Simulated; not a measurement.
Values are calculated unless marked as measured or tabulated.
Question: The mean radii <r> (bohr) of the occupied orbitals of an atom or ion are listed with their occupations. Level of theory: Dirac Kohn-Sham, PBE, spin-unpolarised, spherical densities, finite nucleus; Fermi nuclear charge, rms radius of each element as measured or else 0.836 A^(1/3) + 0.57 fm (a radial shooting solver on a logarithmic mesh with Libxc functionals).

orbital  occ.      <r>
1s1/2       2  0.01344
2s1/2       2  0.05515
2p1/2       2  0.04455
2p3/2       4  0.05464
3s1/2       2   0.1364
3p1/2       2   0.1270
3p3/2       3   0.1424

Name the element and its charge. Open shells, if any, fill j = l - 1/2 first.

Answer: Z = 93, neptunium, charge +76: Np76+ in [Ne] 3s2 3p5. The 1s radius gives Z: for a bare nucleus <r> = (2 gamma + 1)/(2Z) with gamma = sqrt(1 - (Z/c)^2), 0.01327 bohr for Z = 93, and screening makes it slightly larger (0.01344 here). The occupations add up to 17, and the charge is Z minus that.

Time and hardware: the run behind this took 0.06 s of wall time on one thread (processor not recorded).
